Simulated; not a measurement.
Reactions of `C[SiH2]CF`.

Program: an electronic-structure code. Geometries: PBE0-D4/def2-TZVP. ΔE: electronic, gas phase. CCSD(T)/CBS adds triple-zeta CCSD(T) − MP2 to the extrapolated MP2 energy (def2 sets, frozen cores). This one scheme is used for every species. Elements past krypton have def2 core potentials. For As, Br, I outer-core shells are correlated without core-valence functions, which leaves a few kJ/mol of doubt a bond. Scalar relativity is left out up to krypton. One conformer a species, not always the lowest. Close contacts that the SMILES don't draw, and that count in the energies: F···B 1.84 Å in `B[SiH2][SiH2]CF`.

Question: Order these by ΔE at CCSD(T)/CBS, lowest first. (Estimate.)
A. `C[SiH2]CF` + `O[SiH2][AsH2]` → `C[SiH2][SiH2][AsH2]` + `OCF`
B. `C[SiH2]CF` + `B[SiH2]Br` → `B[SiH2][SiH2]CF` + `CBr`
C. `C[SiH2]CF` + `Cl[SiH](Cl)I` → `C[SiH](Cl)CF` + `Cl[SiH2]I`
D. `C[SiH2]CF` + `CS[SiH2]I` → `C[SiH](I)CF` + `CS[SiH3]`
E. `C[SiH2]CF` + `[SiH3]CC[AsH2]` → `C[SiH2]C[AsH2]` + `FCC[SiH3]`
F. `C[SiH2]CF` + `SS` → `C[SiH2]CSS` + H–F
G. `C[SiH2]CF` + `N#CSC#N` → `C[SiH2]SC#N` + `N#CCF`

Answer: G (-31.6 kcal/mol), F (-18.8 kcal/mol), E (-8.7 kcal/mol), C (-3.0 kcal/mol), D (-1.0 kcal/mol), A (+25.0 kcal/mol), B (+31.8 kcal/mol).

Largest T1 diagnostic: 0.016, for `N#CSC#N`.

Wall times of runs on species here: PBE0-D4/def2-TZVP vibrational analysis (14 runs), 1.2 s to 3.3 min each. They ran on 2 to 4 threads of various AMD EPYC and Arm Neoverse processors (where recorded). Some shared hosts; development build.
